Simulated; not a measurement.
These are the eigenvalues of the occupied orbitals of an atom or ion with whole-number occupations (eV). All-electron calculation, scalar-relativistic Kohn-Sham, r2SCAN, spin-polarised, spherical densities, finite nucleus; meta-GGA in the generalised Kohn-Sham scheme; Fermi nuclear charge, rms radius of each element as measured or else 0.836 A^(1/3) + 0.57 fm. Program: a radial shooting solver on a logarithmic mesh with Libxc functionals.

1s up: -138707.6
1s down: -138706.8
2s up: -29111.28
2s down: -29098.77
2p up: -24193.95
2p down: -24183.09
3s up: -9707.324
3s down: -9703.593
3p up: -8347.172
3p down: -8342.548
3d up: -7307.220
3d down: -7297.723
4s up: -4448.577
4s down: -4419.925
4p up: -3955.476
4p down: -3927.400
4d up: -3539.224
5s up: -2511.516

Which element is it, and in what charge state? The configuration may be excited. Open shells, if any, are filled with parallel spins first.

Answer. Z = 98, californium, charge +56: Cf56+ in [Kr] 4d5 5s1. The list shows which subshells hold electrons but not how many an open one holds; the 1s level, -5097.4 hartree, gives Z - s = 101.0 by -(Z - s)^2/2, which with screening and relativity narrows Z to a few neighbours, and the depths of the outer levels then fix element, charge and occupations together.

The calculation behind this needed 0.16 s on one thread (processor not recorded).
